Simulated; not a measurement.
The numbers below are computed, except where a source is named.
Correlation energies from several functionals, in hartree. Species: Cu19+ [Ne]; Cu [Ar] 3d10 4s1; Cn [Rn] 5f14 6d10 7s2. Level of theory: non-relativistic Kohn-Sham, PBE, spin-polarised, spherical densities, point nucleus (a radial shooting solver on a logarithmic mesh with Libxc functionals). Every spin shell is full or empty, so the densities are truly spherical. Functionals are evaluated on that one density, not self-consistently.

[
 {"functional": "PW92", "Cu19+": "-1.1278", "Cu": "-2.5436", "Cn": "-12.205"},
 {"functional": "VWN5", "Cu19+": "-1.1325", "Cu": "-2.5558", "Cn": "-12.251"},
 {"functional": "PZ", "Cu19+": "-1.1294", "Cu": "-2.5387", "Cn": "-12.223"},
 {"functional": "Wigner", "Cu19+": "-0.55241", "Cu": "-1.5138", "Cn": "-6.0869"},
 {"functional": "PBE", "Cu19+": "-0.43082", "Cu": "-1.3411", "Cn": "-7.4206"},
 {"functional": "PBEsol", "Cu19+": "-0.51388", "Cu": "-1.5388", "Cn": "-8.2425"},
 {"functional": "LYP", "Cu19+": "-0.47503", "Cu": "-1.3692", "Cn": "-6.2578"},
 {"functional": "P86", "Cu19+": "-0.59999", "Cu": "-1.5246", "Cn": "-8.2945"},
 {"functional": "PW91", "Cu19+": "-0.50609", "Cu": "-1.4562", "Cn": "-7.9250"},
 {"functional": "AM05", "Cu19+": "-1.0216", "Cu": "-2.3404", "Cn": "-11.581"},
 {"functional": "OP (B88)", "Cu19+": "-0.49286", "Cu": "-1.3182", "Cn": "-6.1745"},
 {"functional": "TPSS", "Cu19+": "-0.43461", "Cu": "-1.3438", "Cn": "-7.4158"},
 {"functional": "SCAN", "Cu19+": "-0.41945", "Cu": "-1.3645", "Cn": "-7.4755"},
 {"functional": "r2SCAN", "Cu19+": "-0.42430", "Cu": "-1.3720", "Cn": "-7.4756"},
 {"functional": "Tao-Mo", "Cu19+": "-0.39540", "Cu": "-1.2775", "Cn": "-7.2921"}
]

Time and hardware: 3 timed runs behind this took 0.06 to 0.26 s of wall time each, on one thread (processor not recorded).
